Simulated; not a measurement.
`O=[CH][GeH2][Cl]` + NH₃ → `[NH2][GeH2][CH]=O` + HCl  (ligand exchange at a Ge–Cl bond)

Calculated with an electronic-structure code (gas phase, PBE0-D4/def2-TZVP geometries, no zero-point term in ΔE). CBS: MP2 limit from def2 TZ/QZ plus the TZ coupled-cluster correction, frozen cores. This one scheme is used for every species. Functionals use def2-TZVPP. B3LYP here is the variant with VWN-RPA as its local correlation; programs differ in this. For Ge outer-core shells are correlated without core-valence functions, which leaves a few kJ/mol of doubt a bond. Scalar relativity is left out up to krypton. Each species was taken in one conformer, which may not be the lowest.

| level | ΔE (kcal/mol) | difference from CCSD(T)/CBS |
| --- | --- | --- |
| PBE-D4 | 18.6 | 1.4 |
| r2SCAN-D4 | 18.8 | 1.6 |
| PBE0-D4 | 18.6 | 1.4 |
| B3LYP-D4 | 18.5 | 1.3 |
| ωB97M-V | 18.1 | 0.9 |
| B2PLYP | 18.0 | 0.8 |
| PBE | 18.7 | 1.5 |
| PBE0 | 18.7 | 1.5 |
| B3LYP | 18.5 | 1.3 |
| HF/def2-TZVPP | 19.0 | 1.8 |
| MP2/def2-TZVPP | 17.2 | 0.0 |
| SCS-MP2/def2-TZVPP | 17.1 | -0.1 |
| CCSD/def2-TZVPP | 16.7 | -0.5 |
| CCSD(T)/def2-TZVPP | 16.6 | -0.6 |
| HF/CBS(def2) | 19.1 | 1.9 |
| MP2/CBS(def2) | 17.8 | 0.6 |
| CCSD(T)/CBS | 17.2 | 0 |

Largest T1 diagnostic among the species: 0.013.

In def2-TZVPP, CCSD(T) changes the Hartree–Fock value by −2.4 kcal/mol (the triples alone add −0.0 kcal/mol) and MP2 changes it by −1.8 kcal/mol.

CCSD(T)/CBS has its own doubt, a few kJ/mol and more with outer-core shells, so smaller differences from it don't rank the levels.

Wall-clock times of runs on species here (2 to 9 atoms): B97M-V/def2-TZVPP single point (3 runs), 0.7 to 12 s each on 2 threads; CCSD(T)/def2-TZVPP single point (4 runs), 0.25 s to 1.8 min each on 2 to 4 threads. They ran on various AMD EPYC and Arm Neoverse processors (where recorded). Some hosts were shared with other jobs. The program was a development build.
